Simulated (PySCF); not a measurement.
## Static response to an electric field

C7H10Si.
Structure used (GFN2-xTB), in Å, numbered top down from 1:
```xyz
18
C7H10Si angstrom
C     -0.4535    2.3232    1.4563
C     -0.1758    1.3457    0.8183
C      0.1079    0.1682    0.0672
C      1.2479    0.2528   -0.8509
C      2.1271    1.2451   -0.8833
Si    -0.1736   -1.5067    0.9973
C     -1.1546   -0.6339   -0.3464
C     -1.2725   -1.1415   -1.7652
H     -0.6818    3.1840    2.0103
H      1.3671   -0.5881   -1.5205
H      2.9596    1.2403   -1.5659
H      2.0407    2.0969   -0.2298
H     -0.6310   -1.4463    2.3707
H      0.6802   -2.6050    0.5827
H     -2.0604   -0.1200   -0.0343
H     -1.2717   -0.3087   -2.4694
H     -0.4576   -1.8118   -2.0279
H     -2.2067   -1.6878   -1.8853
```

Level: PBE0/def2-SVPD (PySCF), static field, nuclei fixed, core orbitals frozen in the response. The polarisability tensor in these axes (au):

```
x   101.87  10.44  -7.83
y    10.44 129.48   1.76
z    -7.83   1.76 105.83
```

Question: Give the principal values, the mean and the anisotropy Δα = √{½[(α1 − α2)² + (α2 − α3)² + (α1 − α3)²]}.

Answer: Principal values 93.28, 110.89 and 133.01 au; mean 112.39 au = 16.66 Å³ = 18.53 × 10⁻⁴⁰ C²·m²/J; Δα = 34.48 au (31 % of the mean).

Question: What is the dipole moment, and where does it point?

Answer: (-0.59, -1.42, 0.00) D, 1.53 D in size, pointing from the negative to the positive side. Measured along this direction, the outermost atoms are H12 and H9 at the negative end and H18 at the positive end.

Question: Estimate the molar refractivity from the static electronic polarisability.

Answer: Lorentz–Lorenz: R = (4π/3)N_A α = 2.5225 cm³/(mol·Å³) × 16.66 Å³ = 42.0 cm³/mol, in the limit of long wavelengths.

Question: Find the Langevin capture rate constant for O2+ (31.990 u) meeting this molecule (122.055 u), k = 2.342 × 10⁻⁹ cm³/s × √(α in Å³ / reduced mass in u).

Answer: The reduced mass is 25.35 u, so k = 1.90 × 10⁻⁹ cm³/s. The formula leaves out the permanent dipole, which adds to the capture rate.

Question: Refractivity n − 1 of an ideal gas of it at 400 K and 1 atm, from the electronic α?

Answer: N = p/kT = 1.8347 × 10¹⁹ cm⁻³, so n − 1 = 2π × N × 16.66 × 10⁻²⁴ cm³ = 1920 × 10⁻⁶ at long wavelengths, for an ideal gas.

Geometry: GFN2-xTB, one conformer, isolated molecule.

These values come from a run that also computed excited states. On an Arm Neoverse N1 with one thread, no GPU, shared host, this took 95 s wall and 0.98 GiB of memory at its peak.
